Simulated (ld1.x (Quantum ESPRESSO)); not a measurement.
Eu (Z = 63): ultrasoft pseudisation with LDA (PZ), scalar-relativistic reference atom.

ld1.x (Quantum ESPRESSO) 7.5 was run on this input:

```
&input
   title='Eu', zed=63., rel=1, dft='PZ', iswitch=3,
   config='[Xe] 4f7 5d0 5f-2 6s1.75 6p0',
   nld=4, rlderiv=4.50, eminld=-5.0, emaxld=5.0, deld=0.02
 /
 &inputp
   pseudotype=3, tm=.true., lloc=-2, rcloc=2.90,
   nlcc=.true., new_core_ps=.true., rcore=1.45,
   which_augfun='PSQ', rmatch_augfun_nc=.true.,
   file_pseudopw='Eu.UPF', file_wfcaegen='ae.wfc', file_wfcncgen='nc.wfc', file_beta='beta', file_chi='chi', file_wfcusgen='us.wfc'
 /
8
5S  1  0   2.00   0.00  1.90  2.65  0.0
6S  2  0   1.75   0.00  1.90  2.65  0.0
5P  2  1   6.00   0.00  2.15  2.55  0.0
6P  3  1   0.00   0.00  2.15  2.55  0.0
5D  3  2   0.00   0.00  3.50  4.15  0.0
5D  3  2   0.00   1.15  3.50  4.15  0.0
5F  4  3  -2.00  -0.20  2.55  3.35  0.0
5F  4  3  -2.00   2.10  2.55  3.35  0.0
 &test
   configts(1)='5s2 5p6 5d0 6s1.75 6p0'
 /
```

Command:

```bash
ld1.x < Eu.in > Eu.out
```

Output (shortened: banner, matrices, multipoles, cross overlaps and the repeated all-electron block are left out):

```
[... start of the log left out ...]
     s(5S/5S) =  1.000000  <r> =   1.3796  <r2> =    2.1448  r(max) =   1.2298
     s(5P/5P) =  1.000000  <r> =   1.6314  <r2> =    3.0339  r(max) =   1.4111
     s(4D/4D) =  1.000000  <r> =   0.6545  <r2> =    0.4975  r(max) =   0.5737
     s(4F/4F) =  1.000000  <r> =   0.9744  <r2> =    1.3311  r(max) =   0.5882
     s(5D/5D) =  1.000000  <r> =   3.1354  <r2> =   12.1590  r(max) =   2.1584
     s(6S/6S) =  1.000000  <r> =   4.0918  <r2> =   18.9648  r(max) =   3.5144
     s(6P/6P) =  1.000000  <r> =   5.5397  <r2> =   34.9339  r(max) =   4.6850

     ------------------------ End of All-electron run ------------------------

     --------------------- Generating US pseudopotential ---------------------

      Generating local potential from pseudized AE potential:
      Matching radius rcloc =   2.9000
      Enforcing V''(0)=0 (lloc=-2)

      Local pseudo, rcloc= 2.877 Estimated cut-off energy=     3.93 Ry

      Computing core charge for nlcc:

       r > 1.47 : true rho core
      Core charge pseudized with two Bessel functions
      Integrated core pseudo-charge :   8.53
      Wfc-us  5S rcutus= 2.669  Estimated cut-off energy=     8.09 Ry
      Wfc-us  6S rcutus= 2.669  Estimated cut-off energy=    16.52 Ry
      Wfc-us  5P rcutus= 2.539  Estimated cut-off energy=    13.18 Ry
      Wfc-us  6P rcutus= 2.539  Estimated cut-off energy=    24.29 Ry
      Wfc-us  5D rcutus= 4.187  Estimated cut-off energy=     6.64 Ry
           2        1262        1261   100.16965250934959

 %%%%%%%%%%%%%%%%%%%%%%%%%%%%%%%%%%%%%%%%%%%%%%%%%%%%%%%%%%%%%%%%%%%%%%%%%%%%%%
     Error in routine compute_chi (1):
     n is too large
 %%%%%%%%%%%%%%%%%%%%%%%%%%%%%%%%%%%%%%%%%%%%%%%%%%%%%%%%%%%%%%%%%%%%%%%%%%%%%%

     stopping ...
```

The run stopped because near the origin the numerical χ = (ε − T − V_loc)φ did not join its small-r series within 0.05 bohr.

The run took about 0.13 s on one core of a shared server CPU.
